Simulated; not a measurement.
Reactions of `CC#C[SiH2]C`.

Calculated with an electronic-structure code (gas phase, PBE0-D4/def2-TZVP geometries, no zero-point term in ΔE). CCSD(T)/CBS is the MP2 limit (def2-TZVPP, def2-QZVPP) plus CCSD(T) − MP2 in def2-TZVPP, frozen cores. This one scheme is used for every species, atoms too. Functionals use def2-TZVPP. Open shells (•) are unrestricted, without spin–orbit coupling. Spin–orbit coupling would lower the free atoms: a little for C, Si. Bonds to Ge are less sure, by a few kJ/mol each and by 10 to 20 or more in all where they break to atoms, as the def2 sets lack core-valence functions. Scalar relativity is left out up to krypton. Each species was taken in one conformer, which may not be the lowest.

```tsv
reaction	PBE-D4 (eV)	HF/CBS(def2) (eV)
`CC#C[SiH2]C` → `C#CC` + `C[SiH]`	2.87	2.76
`CC#C[SiH2]C` → `CC#C[SiH3]` + `[CH2]` (triplet)	5.04	3.41
`CC#C[SiH2]C` + `CN[SiH3]` → `C[SiH2]N(C)[SiH3]` + `C#CC`	-0.09	-0.09
`CC#C[SiH2]C` + HCl → `CC#C[SiH2]Cl` + CH₄	-1.02	-1.14
`CC#C[SiH2]C` → 4 C• + 8 H• + Si•	54.17	40.41
`CC#C[SiH2]C` + `[OH][GeH3]` → `CC#C[O][GeH3]` + `C[SiH3]`	1.18	1.28
```

Give the CCSD(T)/CBS values in the same order. (An estimate is asked.)

Computed: 2.88, 4.98, -0.18, -1.04, 53.26, 1.39 eV.

Largest T1 diagnostic: 0.012, for `C[SiH]`.

Wall-clock times of runs on species here: MP2/def2-QZVPP single point (6 runs), 4 to 35 s each. They ran on 2 to 4 threads of various AMD EPYC and Arm Neoverse processors (where recorded), plus one NVIDIA H100 GPU for one of the runs. Some shared hosts and GPUs; development build.
